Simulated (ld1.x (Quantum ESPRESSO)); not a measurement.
How hard is this Mg ultrasoft potential?

```json
{"Element": "magnesium", "Generator": "ld1.x (Quantum ESPRESSO) 7.5", "Type": "ultrasoft", "Functional": "PBE", "Relativity": "scalar-relativistic", "Frozen core": "[He]", "Valence charge": "10", "Reference configuration": "2s2 2p6 3s2 3p0", "Partial waves": "2s (bound): rcut 1.05, rcutus 1.40 bohr; 3s (bound): rcut 1.05, rcutus 1.40 bohr; 2p (bound): rcut 1.05, rcutus 1.15 bohr; 3p (bound, empty): rcut 1.05, rcutus 1.15 bohr", "Local potential": "all-electron potential smoothed inside 1.25 bohr (lloc = -2)", "Core correction": "Bessel-smoothed model core inside 1.15 bohr", "Augmentation charge": "PSQ, inside the norm-conserving radii"}
```

The pseudo-atom Hamiltonian at the reference potential is diagonalised in spherical Bessel functions j_l(qr) that vanish at 20 bohr, with q² up to the cutoff. All-electron valence levels (Ry): 2s -5.8685, 3s -0.3458, 2p -3.4261, 3p -0.0978.

**Question.** How do the lowest levels (Ry) of each channel move with the cutoff, and are there ghosts?

**Answer.**

| cutoff (Ry) | s #1 | s #2 | s #3 | p #1 | p #2 | p #3 | d #1 | d #2 | f #1 | f #2 | Σ f·Δε (mRy) |
| --- | --- | --- | --- | --- | --- | --- | --- | --- | --- | --- | --- |
| 8 | -5.5384 | -0.2509 | 0.0138 | -1.3888 | -0.0301 | 0.0684 | 0.0531 | 0.1353 | 0.1080 | 0.2297 | 13073.7 |
| 12 | -5.7632 | -0.2720 | 0.0110 | -2.1844 | -0.0515 | 0.0586 | 0.0531 | 0.1352 | 0.1080 | 0.2297 | 7808.1 |
| 18 | -5.8488 | -0.2896 | 0.0087 | -2.8821 | -0.0686 | 0.0527 | 0.0530 | 0.1351 | 0.1080 | 0.2297 | 3415.4 |
| 25 | -5.8650 | -0.3032 | 0.0069 | -3.2248 | -0.0783 | 0.0499 | 0.0530 | 0.1351 | 0.1080 | 0.2297 | 1300.0 |
| 35 | -5.8681 | -0.3287 | 0.0037 | -3.3764 | -0.0847 | 0.0482 | 0.0530 | 0.1351 | 0.1080 | 0.2297 | 333.1 |
| 45 | -5.8682 | -0.3430 | 0.0018 | -3.4142 | -0.0883 | 0.0473 | 0.0530 | 0.1351 | 0.1080 | 0.2297 | 77.6 |
| 55 | -5.8685 | -0.3455 | 0.0015 | -3.4232 | -0.0910 | 0.0466 | 0.0530 | 0.1351 | 0.1080 | 0.2297 | 17.8 |
| 70 | -5.8685 | -0.3456 | 0.0015 | -3.4253 | -0.0950 | 0.0456 | 0.0530 | 0.1351 | 0.1080 | 0.2297 | 5.0 |
| 90 | -5.8685 | -0.3458 | 0.0015 | -3.4256 | -0.0975 | 0.0450 | 0.0530 | 0.1351 | 0.1080 | 0.2297 | 2.7 |
| 110 | -5.8685 | -0.3458 | 0.0015 | -3.4260 | -0.0977 | 0.0449 | 0.0530 | 0.1351 | 0.1080 | 0.2297 | 0.6 |
| 140 | -5.8685 | -0.3458 | 0.0015 | -3.4260 | -0.0977 | 0.0449 | 0.0530 | 0.1351 | 0.1080 | 0.2297 | 0.4 |
| 400 | -5.8685 | -0.3458 | 0.0015 | -3.4261 | -0.0977 | 0.0449 | 0.0530 | 0.1351 | 0.1080 | 0.2297 | 0.0 |

Result: no extra level below or beside the all-electron valence levels (s, p, d, f tested); 10 mRy is reached at 60 Ry and 1 mRy at 110 Ry.

Test run stopped at test 5 of 7 (negative rho), 2 before it not solved.

Run time: the run behind this needed 2.4 s (wall time) on one thread (processor not recorded).
